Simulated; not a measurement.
A set of 12 reactions (redistribution), with CCSD(T)/CBS values in kJ/mol:

```
                                                                             reaction     ΔE
  `[SiH3][SiH2][SeH]` + `[OH][Al]([OH])[Cl]` → `O[SiH2][SiH2][SeH]` + `[OH][AlH][Cl]`   49.6
          `[AlH2][O][SiH2]S` + `O[SiH2][SiH3]` → `[SiH3][SiH2]S` + `O[SiH2][O][AlH2]`  -20.8
                             `NCBBr` + `F/C=[CH]/[AlH2]` → `NCB/C=C/F` + `[AlH2][Br]`  -81.9
        `C=C[SiH2]N[SiH3]` + `F[Si](F)(Cl)Br` → `[SiH3]N[SiH2]Br` + `C=C[Si](F)(F)Cl`  -30.0
                      `[F][Ge][Br]` + `C[S][Mg][Cl]` → `C[S][Ge][F]` + `[Cl][Mg][Br]`  -61.2
                                `NCO[SiH](O)F` + `B[Te]C` → `C[Te][SiH](O)F` + `BOCN`    1.3
         `[SiH3][GeH3]` + `[OH][Mg][O][SiH3]` → `[SiH3][O][GeH2][SiH3]` + `[OH][MgH]`  125.1
      `[SiH3][O][Mg][Cl]` + `C[S][GeH2][Cl]` → `C[S][Mg][O][SiH3]` + `[Cl][GeH2][Cl]`   68.2
          `[SiH3][O][Mg][Cl]` + `FB(F)C[SiH3]` → `[F][Mg][O][SiH3]` + `FB(Cl)C[SiH3]`   82.9
    `[F][AlH][SbH2]` + `CN([SiH3])[SiH2]F` → `C[N]([SiH3])[AlH][F]` + `F[SiH2][SbH2]`   16.9
  `F[SiH2][TeH]` + `FC(F)(F)[O][GeH2][Cl]` → `F[SiH2][O][GeH2][Cl]` + `FC(F)(F)[TeH]`  -29.3
`[SiH3][SiH2][SeH]` + `C[SiH]([SiH3])C=S` → `S=C[SiH2][SeH]` + `C[SiH]([SiH3])[SiH3]`    3.9
```

Gas-phase electronic energies from the program, PBE0-D4/def2-TZVP geometries. CCSD(T)/CBS adds triple-zeta CCSD(T) − MP2 to the extrapolated MP2 energy (def2 sets, frozen cores). This one scheme is used for every species. Double bonds are as drawn, so ΔE can hold a change between cis and trans. DFT in def2-TZVPP. B3LYP here is the variant with VWN-RPA as its local correlation; programs differ in this. Elements past krypton have def2 core potentials. For Br, Ge, Mg, Sb, Se, Te outer-core shells are correlated without core-valence functions, which leaves a few kJ/mol of doubt a bond. Scalar relativity is left out up to krypton. One conformer a species, not always the lowest.

Problem. Give the mean, mean absolute and largest difference (level minus CCSD(T)/CBS, kJ/mol) for: PBE0-D4, B3LYP-D4, ωB97M-V, PBE, r2SCAN, B3LYP, HF/def2-TZVPP, MP2/def2-TZVPP, SCS-MP2/def2-TZVPP, CCSD(T)/def2-TZVPP, HF/def2-QZVPP, MP2/def2-QZVPP, MP2/CBS(def2), CCSD/CBS(def2). (An estimate is asked.)

Solution. The program gave:
| level | mean | mean absolute | largest |
| --- | --- | --- | --- |
| PBE0-D4 | -0.4 | 4.2 | 18.2 |
| B3LYP-D4 | -2.4 | 3.4 | -12.3 |
| ωB97M-V | -1.3 | 3.5 | -11.8 |
| PBE | -1.5 | 5.2 | 11.7 |
| r2SCAN | 0.0 | 2.9 | 9.1 |
| B3LYP | -1.6 | 3.6 | -6.2 |
| HF/def2-TZVPP | 0.8 | 8.0 | 32.7 |
| MP2/def2-TZVPP | 0.1 | 1.6 | -4.1 |
| SCS-MP2/def2-TZVPP | -0.8 | 1.5 | -5.6 |
| CCSD(T)/def2-TZVPP | 0.2 | 2.2 | -7.6 |
| HF/def2-QZVPP | 0.8 | 7.2 | 30.0 |
| MP2/def2-QZVPP | 0.0 | 1.6 | -6.6 |
| MP2/CBS(def2) | -0.1 | 2.0 | -6.9 |
| CCSD/CBS(def2) | 0.4 | 1.1 | 4.2 |

The largest T1 diagnostic in the set is 0.015, for `C[SiH]([SiH3])C=S` (customary mark 0.02).

CCSD(T)/CBS is a level of theory with its own doubt, and the functionals carry their triple-zeta basis error, so these figures describe this set and don't rank the functionals.

Wall times of runs on species here (3 to 14 atoms): PBE0-D4/def2-TZVPP single point (46 runs), 0.4 to 6 s each on 2 to 4 threads, plus one NVIDIA H100 GPU for one of the runs; B97M-V/def2-TZVPP single point (33 runs), 1.4 to 18 s each on 2 to 4 threads; CCSD(T)/def2-QZVPP single point (4 runs), 6.5 s to 3.2 min each on 2 to 4 threads, plus one NVIDIA H100 GPU for 2 of the runs; MP2/def2-QZVPP single point (42 runs), 3.9 to 33 s each on 2 to 4 threads, plus one NVIDIA H100 GPU for 2 of the runs; PBE0-D4/def2-TZVP relaxation (46 runs), 3.3 s to 2.6 min each on 2 to 4 threads, plus one NVIDIA H100 GPU for 2 of the runs; PBE0-D4/def2-TZVP vibrational analysis (33 runs), 4.2 s to 3.7 min each on 2 to 4 threads, plus one NVIDIA H100 GPU for one of the runs. They ran on various AMD EPYC, Arm Neoverse and Intel Xeon processors (where recorded). Some hosts and some GPUs were shared, so the times are rough. The program was a development build.
